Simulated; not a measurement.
# Molecular dynamics of HRh12O

Input file:

```yaml
accuracy: low
crystal:
  lattice:
    - [5.374012, 0.0, 0.0]
    - [2.687006, 4.654031, 0.0]
    - [0.0, 0.0, 17.387862]
  atoms:
    - { symbol: Rh, position: [0.1666667, 0.1666667, 0.0575114] }
    - { symbol: Rh, position: [0.6666667, 0.1666667, 0.0575114] }
    - { symbol: Rh, position: [0.1666667, 0.6666667, 0.0575114] }
    - { symbol: Rh, position: [0.6666667, 0.6666667, 0.0575114] }
    - { symbol: Rh, position: [-0.1666667, 0.3333333, 0.1836874] }
    - { symbol: Rh, position: [0.3333333, 0.3333333, 0.1836874] }
    - { symbol: Rh, position: [-0.1666667, 0.8333333, 0.1836874] }
    - { symbol: Rh, position: [0.3333333, 0.8333333, 0.1836874] }
    - { symbol: Rh, position: [0.0, 0.0, 0.3098634] }
    - { symbol: Rh, position: [0.5, 0.0, 0.3098634] }
    - { symbol: Rh, position: [0.0, 0.5, 0.3098634] }
    - { symbol: Rh, position: [0.5, 0.5, 0.3098634] }
    - { symbol: O, position: [0.502149, 0.4988893, 0.547235] }
    - { symbol: H, position: [0.5637259, 0.4515916, 0.6007206] }
basis:
  ecutwfc: 420.0
kpoints:
  mp_grid: { grid: [2, 2, 1] }
hamiltonian:
  xc: pbesol
scf:
  occupations: { method: fermi_dirac, width: 0.05 }
  lower_state_search: "off"
md:
  timestep: 0.5
  n_steps: 280
  ensemble: nve
  initial_velocities: zero
  seed: 65327
  initial_site_velocities:
    - { site: 12, velocity: [0.0, 0.0, -0.015064] }
    - { site: 13, velocity: [0.0, 0.0, -0.015064] }
  constraints: [{ sites: [0, 1, 2, 3] }]
```

Run as:

```bash
$ dft run input.yaml --threads 2 --pin off --max-ram 5120MiB --backend cpu --events-out ev --progress --plain --runs-dir out
```

It starts from an unrelaxed structure (largest force component 0.71 eV/Å).

Output, in part (step lines):

```
md step     0: t =     0.00 fs  T =   154.7 K  F+E_penalty+E_count = -76632.65238668 eV  E_kin = 0.199994 eV  conserved = -76632.45239265 eV  (32 SCF iters)
md step     1: t =     0.50 fs  T =   156.1 K  F+E_penalty+E_count = -76632.65414674 eV  E_kin = 0.201754 eV  conserved = -76632.45239296 eV  (13 SCF iters)
md step     2: t =     1.00 fs  T =   157.5 K  F+E_penalty+E_count = -76632.65601803 eV  E_kin = 0.203624 eV  conserved = -76632.45239403 eV  (13 SCF iters)
md step     3: t =     1.50 fs  T =   159.1 K  F+E_penalty+E_count = -76632.65798455 eV  E_kin = 0.205589 eV  conserved = -76632.45239520 eV  (13 SCF iters)
md step     4: t =     2.00 fs  T =   160.6 K  F+E_penalty+E_count = -76632.66002820 eV  E_kin = 0.207632 eV  conserved = -76632.45239594 eV  (13 SCF iters)
md step     5: t =     2.50 fs  T =   162.3 K  F+E_penalty+E_count = -76632.66213788 eV  E_kin = 0.209742 eV  conserved = -76632.45239587 eV  (6 SCF iters)
md step     6: t =     3.00 fs  T =   163.9 K  F+E_penalty+E_count = -76632.66431512 eV  E_kin = 0.211920 eV  conserved = -76632.45239498 eV  (6 SCF iters)
md step     7: t =     3.50 fs  T =   165.7 K  F+E_penalty+E_count = -76632.66657391 eV  E_kin = 0.214180 eV  conserved = -76632.45239367 eV  (5 SCF iters)
[... lines left out ...]
md step   279: t =   139.50 fs  T =   395.6 K  F+E_penalty+E_count = -76632.96375635 eV  E_kin = 0.511356 eV  conserved = -76632.45240022 eV  (5 SCF iters)
md step   280: t =   140.00 fs  T =   396.9 K  F+E_penalty+E_count = -76632.96537884 eV  E_kin = 0.512979 eV  conserved = -76632.45239987 eV  (9 SCF iters)
```

The steps, from the saved trajectory:

| time (fs) | T (K) | potential energy less start (eV) | conserved less start (meV/atom) |
| --- | --- | --- | --- |
| 0.0 | 155 | 0.000 | 0.00 |
| 4.5 | 169 | -0.019 | 0.00 |
| 9.0 | 191 | -0.046 | 0.00 |
| 13.5 | 220 | -0.084 | 0.00 |
| 18.0 | 260 | -0.136 | 0.00 |
| 22.5 | 314 | -0.206 | 0.00 |
| 27.0 | 386 | -0.299 | 0.00 |
| 31.5 | 474 | -0.413 | 0.00 |
| 36.0 | 571 | -0.538 | 0.00 |
| 40.5 | 661 | -0.654 | 0.00 |
| 45.0 | 742 | -0.759 | 0.00 |
| 49.5 | 827 | -0.869 | 0.00 |
| 54.0 | 951 | -1.029 | 0.00 |
| 58.5 | 1158 | -1.297 | 0.01 |
| 63.0 | 1493 | -1.730 | 0.01 |
| 67.5 | 1963 | -2.337 | 0.00 |
| 72.0 | 2470 | -2.993 | -0.03 |
| 76.5 | 2693 | -3.283 | -0.11 |
| 81.0 | 1827 | -2.164 | -0.18 |
| 85.5 | 409 | -0.326 | 0.20 |
| 90.0 | 1810 | -2.142 | -0.18 |
| 94.5 | 2762 | -3.372 | -0.13 |
| 99.0 | 2410 | -2.915 | -0.03 |
| 103.5 | 1791 | -2.115 | 0.01 |
| 108.0 | 1299 | -1.479 | 0.01 |
| 112.5 | 965 | -1.048 | 0.00 |
| 117.0 | 747 | -0.765 | 0.00 |
| 121.5 | 603 | -0.580 | 0.00 |
| 126.0 | 505 | -0.453 | 0.00 |
| 130.5 | 437 | -0.366 | 0.00 |
| 135.0 | 401 | -0.318 | 0.00 |
| 139.5 | 396 | -0.311 | 0.00 |

The run went to its last step. The conserved energy stayed within 0.22 meV per atom of its start (net change -0.0005 meV per atom), so the integration is sound. A run of 0.14 ps of so small a system gives no equilibrium averages. Limits of this set-up: coarse k mesh, thin slab, slab without dipole correction, odd electron count without spin, low accuracy level.

Mean squared displacements from the first frame to the last: Rh 0.04 Å², O 1.96 Å², H 2.42 Å².

Last frame:

```xyz
14
Lattice="5.3740 0.0000 0.0000 2.6870 4.6540 0.0000 0.0000 0.0000 17.3879" Properties=species:S:1:pos:R:3
Rh 1.343 0.776 1.000
Rh 4.030 0.776 1.000
Rh 2.687 3.103 1.000
Rh 5.374 3.103 1.000
Rh 0.039 1.531 2.997
Rh 2.659 1.531 3.001
Rh 1.347 3.877 3.053
Rh 4.038 3.912 2.996
Rh 0.003 -0.002 5.144
Rh 2.682 -0.003 5.157
Rh 1.342 2.320 5.153
Rh 4.025 2.323 4.955
O 3.974 2.454 8.121
H 4.424 2.062 8.899
```

Time of the run: 18 min on 2 CPU threads of a shared host.
